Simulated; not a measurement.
A set of 12 reactions (substitution), with CCSD(T)/CBS values in kJ/mol:

```csv
reaction,ΔE
`CC[SiH](Cl)Cl` + `BN[SiH2][SiH3]` → `BN(C)[SiH2][SiH3]` + `C[SiH](Cl)Cl`,19.2
`N#CCC(F)(F)F` + `C[O][SnH]([CH3])[OH]` → `C[O][SnH]([CH3])[O]CC(F)(F)F` + `C#N`,47.8
`CC1C[SiH2]1` + `[SH][SnH2][Cl]` → `C[S][SnH2][Cl]` + `C1C[SiH2]1`,12.7
`Cc1ccc(O)cc1` + H–F → `Cc1ccc(F)cc1` + H₂O,10.6
`ClC[SiH2][SnH3]` + H₂Te → `ClC[TeH]` + `[SiH3][SnH3]`,35.8
`CCCC(N)=O` + `C[O][Ge][SH]` → `C[O][Ge][S]C` + `CCC(N)=O`,9.7
`CCCOC` + `[F][Hf]([F])([F])[SH]` → `C[S][Hf]([F])([F])[F]` + `CCOC`,15.7
`F[C](F)(F)[GeH3]` + H₂Se → `FC(F)(F)[SeH]` + GeH₄,26.2
`C[Se]C(O)F` + `COCN` → `CNCOC` + `OC(F)[SeH]`,22.8
`C#CC(=O)S` + `BN` → `BNC(=O)S` + `C#C`,-10.5
`C[CH](C)[SbH2]` + `C=CN[SiH2]Cl` → `C=CN(C)[SiH2]Cl` + `C[CH2][SbH2]`,22.2
`C=C[SiH2][S][AlH2]` + `CBO` → `C=COBC` + `[AlH2][S][SiH3]`,82.9
```

Calculated with an electronic-structure code (gas phase, PBE0-D4/def2-TZVP geometries, no zero-point term in ΔE). CCSD(T)/CBS adds triple-zeta CCSD(T) − MP2 to the extrapolated MP2 energy (def2 sets, frozen cores). This one scheme is used for every species. Functionals use def2-TZVPP. Elements past krypton have def2 core potentials. For Ge, Hf, Sb, Se, Sn, Te outer-core shells are correlated without core-valence functions, which leaves a few kJ/mol of doubt a bond. Scalar relativity is left out up to krypton. Each species was taken in one conformer, which may not be the lowest. Close contacts that the SMILES don't draw, and that count in the energies: H···Hf 2.70 Å in `C[S][Hf]([F])([F])[F]`.

Give the mean, mean absolute and largest difference (level minus CCSD(T)/CBS, kJ/mol) for: PBE-D4, r2SCAN-D4, ωB97X-V, B2PLYP, PBE, r2SCAN, PBE0, CCSD/def2-TZVPP, CCSD(T)/def2-TZVPP, HF/def2-QZVPP, MP2/def2-QZVPP, HF/CBS(def2), MP2/CBS(def2), CCSD/CBS(def2). (An estimate is asked.)

Computed: 
```json
{"level": "PBE-D4", "mean": "-0.8", "mean absolute": "4.4", "largest": "12.3"}
{"level": "r2SCAN-D4", "mean": "-1.1", "mean absolute": "3.6", "largest": "-7.6"}
{"level": "ωB97X-V", "mean": "-1.9", "mean absolute": "3.0", "largest": "-9.3"}
{"level": "B2PLYP", "mean": "-0.2", "mean absolute": "2.8", "largest": "7.6"}
{"level": "PBE", "mean": "-0.3", "mean absolute": "5.3", "largest": "15.4"}
{"level": "r2SCAN", "mean": "-1.0", "mean absolute": "3.8", "largest": "-8.4"}
{"level": "PBE0", "mean": "0.3", "mean absolute": "3.9", "largest": "15.5"}
{"level": "CCSD/def2-TZVPP", "mean": "0.6", "mean absolute": "2.3", "largest": "-4.1"}
{"level": "CCSD(T)/def2-TZVPP", "mean": "0.2", "mean absolute": "1.6", "largest": "3.2"}
{"level": "HF/def2-QZVPP", "mean": "-1.3", "mean absolute": "6.4", "largest": "-15.3"}
{"level": "MP2/def2-QZVPP", "mean": "1.7", "mean absolute": "2.9", "largest": "7.9"}
{"level": "HF/CBS(def2)", "mean": "-1.3", "mean absolute": "6.5", "largest": "-15.3"}
{"level": "MP2/CBS(def2)", "mean": "1.6", "mean absolute": "3.4", "largest": "7.9"}
{"level": "CCSD/CBS(def2)", "mean": "0.4", "mean absolute": "1.4", "largest": "-3.0"}
```

The largest T1 diagnostic in the set is 0.017, for `C#CC(=O)S` (customary mark 0.02).

CCSD(T)/CBS is a level of theory with its own doubt, and the functionals carry their triple-zeta basis error, so these figures describe this set and don't rank the functionals.

Wall-clock times of runs on species here (2 to 19 atoms): PBE-D4/def2-TZVPP single point (48 runs), 0.2 to 39 s each on 2 to 6 threads, plus one NVIDIA H100 GPU for 5 of the runs; r2SCAN-D4/def2-TZVPP single point (48 runs), 0.45 to 29 s each on 2 to 6 threads, plus one NVIDIA H100 GPU for 5 of the runs; wB97X-V/def2-TZVPP single point (48 runs), 0.4 to 36 s each on 2 to 6 threads, plus one NVIDIA H100 GPU for 5 of the runs; MP2/def2-QZVPP single point (39 runs), 4.6 to 69 s each on 2 to 6 threads, plus one NVIDIA H100 GPU for 10 of the runs; PBE0-D4/def2-TZVP relaxation (48 runs), 0.76 s to 2.2 min each on 2 to 6 threads, plus one NVIDIA H100 GPU for 8 of the runs; PBE0-D4/def2-TZVP vibrational analysis (40 runs), 0.8 s to 5.9 min each on 2 to 4 threads, plus one NVIDIA H100 GPU for 5 of the runs. They ran on various AMD EPYC, Arm Neoverse and Intel Xeon processors (where recorded). Some hosts and some GPUs were shared, so the times are rough. The program was a development build.
